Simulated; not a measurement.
Two structures of CH10AlNO, singlet, reached by relaxing down either side of one saddle point (PBE0-D4/def2-TZVP). Energies are electronic, without zero-point energy. Basis: def2-TZVPP and def2-QZVPP; cores frozen in the correlated methods. Extrapolation: Hartree–Fock as exp(−7.88 √X), correlation as X^−2.97. First:

| atom | x (Å) | y (Å) | z (Å) |
| --- | --- | --- | --- |
| Al1 | -0.5782 | 0.3346 | -0.9481 |
| C2 | 0.1885 | -1.4354 | -1.3561 |
| H3 | -1.9740 | 0.7616 | -1.6095 |
| H4 | 0.5094 | 1.5416 | -0.8236 |
| H5 | -0.2064 | 0.3236 | 1.5633 |
| N6 | -1.0670 | 0.1703 | 1.0252 |
| H7 | 2.4023 | 0.8911 | 1.6584 |
| O8 | 1.5032 | 1.2218 | 1.6044 |
| H9 | 0.5738 | -1.4720 | -2.3805 |
| H10 | 1.0265 | -1.6897 | -0.6974 |
| H11 | -0.5501 | -2.2405 | -1.2736 |
| H12 | -1.7434 | 0.8700 | 1.3115 |
| H13 | -1.4469 | -0.7409 | 1.2568 |
| H14 | 1.3622 | 1.4638 | 0.6694 |

Second:

```csv
atom,x (Å),y (Å),z (Å)
Al1,-0.7279,0.3934,0.1701
C2,1.6744,-1.4877,-1.6854
H3,-1.6363,-0.9128,-0.0187
H4,-0.6187,1.4111,-1.0628
H5,-1.9910,2.4140,1.2696
N6,-1.7607,1.4717,1.5635
H7,0.8168,-1.9528,-1.1982
O8,0.6247,0.2890,1.2560
H9,1.4601,-0.4381,-1.8895
H10,2.5506,-1.5656,-1.0411
H11,1.8735,-2.0014,-2.6256
H12,-2.6058,1.0199,1.8939
H13,-1.0953,1.5224,2.3317
H14,1.4356,-0.1631,1.0364
```

Task: Which bonds change from the first to the second?

Result: CH₈AlN ([CH3][AlH2][NH3]) + H₂O → AlNH₆O ([NH3][AlH2][OH]) + CH₄; bonds formed: Al1–O8, C2–H7; bonds broken: Al1–C2, H7–O8.

Task: Give the saddle point's structure and its height above each. (An estimate is asked for; the value comes from the calculation.)

Result: The calculation gives: 100.3 kJ/mol above the first and 209.4 kJ/mol above the second (CCSD(T) at an estimated basis limit (MP2 extrapolated from triple and quadruple zeta, plus CCSD(T) − MP2 in triple zeta)).
```
atom    x (Å)    y (Å)    z (Å)
 Al1  -0.3485   0.1237  -0.3319
  C2   1.0912  -1.1204  -1.3650
  H3  -1.6261  -0.8253  -0.5407
  H4  -0.1235   1.5577  -1.0177
  H5  -1.0609   1.8837   1.6844
  N6  -1.4739   1.0523   1.2758
  H7   1.2970  -0.6852   0.1391
  O8   0.9866  -0.2299   1.0923
  H9   0.5856  -0.8279  -2.2957
 H10   2.1536  -0.9241  -1.5578
 H11   0.9568  -2.2020  -1.2719
 H12  -2.3658   1.3158   0.8707
 H13  -1.6587   0.3883   2.0203
 H14   1.5866   0.4933   1.2983
```

The search had been set up for a ligand exchange through a proton shuttle (forming Al1–N6, H5–O8, C2–H7, breaking Al1–C2, H5–N6, H7–O8); from that guess it ended on this step instead.

No T1 diagnostic of these runs exceeds 0.010.

Labels in which every atom is bracketed show which atoms are joined, not bond orders.

For scale, one of the runs: CCSD(T)/def2-TZVPP, 275 basis functions, launched by `dft run in.yaml --threads 8 --pin off --events-out ev --progress --plain --max-ram 19148MiB`. Time: 110 s of wall clock on 8 CPU threads of an Arm Neoverse V1; the host was shared. Peak host memory: 7.5 GiB.
